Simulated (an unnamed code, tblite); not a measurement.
Removing an electron: GaMe2(PH2) (C2H8GaP). Charge 0, multiplicity 1. Geometry: PBE0-D4/def2-SVP. The unnamed code, gas phase; energy differences of separate SCF runs; the oxidised species was run as a doublet alone.

```csv
atom,x (Å),y (Å),z (Å)
Ga1,0.129,0.066,-0.048
C2,0.272,-1.819,0.513
H3,0.454,-1.897,1.597
H4,1.135,-2.285,0.009
H5,-0.627,-2.401,0.262
C6,-1.320,0.704,-1.222
H7,-2.299,0.497,-0.760
H8,-1.293,0.151,-2.176
H9,-1.257,1.779,-1.442
P10,1.851,1.522,0.535
H11,0.991,2.619,0.849
H12,1.966,1.063,1.883
```

The xTB rows come from tblite.

```tsv
level	−HOMO (eV)	vertical IE (eV)	−LUMO (eV)	HOMO–LUMO gap (eV)
PBE-D4/def2-TZVP	5.75	8.60	1.70	4.05
r2SCAN-D4/def2-TZVP	5.98	8.63	1.47	4.50
PBE0-D4/def2-TZVP	6.79	8.73	0.92	5.88
```

(1) Estimate the rows for GFN1-xTB, GFN2-xTB.

Answers

(1) 
```csv
level,−HOMO (eV),vertical IE (eV),−LUMO (eV),HOMO–LUMO gap (eV)
GFN1-xTB,10.19,13.13,5.15,5.04
GFN2-xTB,9.82,12.46,5.83,3.99
```

  Raw xTB energy differences between charge states are shifted by several eV; the methods need an empirical correction for them.
